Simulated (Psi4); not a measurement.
Na (SMILES [Na+]), charge +1, singlet.

The Psi4 input:
```
memory 2 GB

molecule {
1 1
  Na    0.00000000    0.00000000    0.00000000
}

set basis 6-31g*
set scf_type pk
set puream true
set d_convergence 1e-8

energy('scf')
print_variables()
```

Task: Give the total energy at the level HF/6-31G* (Psi4 1.11).

Result: -161.6593 Eh

Task: Estimate the number of basis functions that HF/6-31G* returns for this input.

Result: 18
